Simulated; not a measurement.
All-electron atom: neutral einsteinium in [Xe] 4f14 5d10 5f11.25 6s1.75 6p6 7s2 (fractional occupations, a model configuration).

Method: scalar-relativistic Kohn-Sham, r2SCAN, spin-polarised, spherical densities, finite nucleus; open shells are filled with parallel spins first (spin-orbit coupling, left out, can overturn this in heavy ions); meta-GGA in the generalised Kohn-Sham scheme; Fermi nuclear charge, rms radius 5.85 fm (estimated from 0.836 A^(1/3) + 0.57 fm); computed with a radial shooting solver on a logarithmic mesh with Libxc functionals.

Energy parts (eV):
total: -919693.06
kinetic: 1117705.53
electron-nucleus: -2361571.89
Hartree: 338875.16
exchange-correlation: -14701.86

Orbitals (lengths in bohr, moments of r in powers of bohr):
orbital,occ.,eigenvalue (eV),<r^4>
1s up,1,-139136.2,1.313e-07
1s down,1,-139136.1,1.313e-07
2s up,1,-26814.59,0.00001729
2s down,1,-26814.58,0.00001729
2p up,3,-21651.56,0.00001709
2p down,3,-21651.54,0.00001709
3s up,1,-6941.874,0.0006069
3s down,1,-6941.322,0.0006068
3p up,3,-5528.560,0.0007704
3p down,3,-5527.971,0.0007703
3d up,5,-4434.722,0.0006030
3d down,5,-4434.267,0.0006029
4s up,1,-1850.049,0.01179
4s down,1,-1849.773,0.01180
4p up,3,-1388.475,0.01702
4p down,3,-1388.297,0.01702
4d up,5,-969.6701,0.02101
4d down,5,-969.4432,0.02100
4f up,7,-544.1825,0.02171
4f down,7,-543.7121,0.02167
5s up,1,-424.0691,0.1976
5s down,1,-422.5757,0.1964
5p up,3,-277.7741,0.3328
5p down,3,-275.7328,0.3305
5d up,5,-135.1461,0.6458
5d down,5,-132.6992,0.6437
5f up,7,-5.6205,6.717
5f down,4.25,-3.3543,9.155
6s up,1,-60.3140,4.853
6s down,0.75,-58.1448,5.034
6p up,3,-26.1212,13.65
6p down,3,-24.7544,14.62
6d up,0,-0.5676,570.2
6d down,0,-0.3274,723.5
7s up,1,-4.1585,480.7
7s down,1,-4.0397,520.7
7p up,0,-0.6045,2084
7p down,0,-0.5840,2096

The highest occupied level is 5f down at -3.354 eV. Summed over all electrons, <r^2> = 90.03 bohr^2, which gives a Langevin (diamagnetic) susceptibility term of -71.3 x 10^-6 cm^3/mol. The density falls to 0.001 e/bohr^3 at r = 5.09 bohr. The electron density at the nucleus is 1.255e+07 e/bohr^3 (large components only). Spin moment in Bohr magnetons: 3. The spin density at the nucleus is 747.2 e/bohr^3 (1s 3.0, 2s 0.1, 3s -20.0, 4s 27.2, 5s -73.1, 6s 800.5, 7s 9.4).

Time and hardware: the run behind this took 0.47 s (wall time) on one thread (processor not recorded).
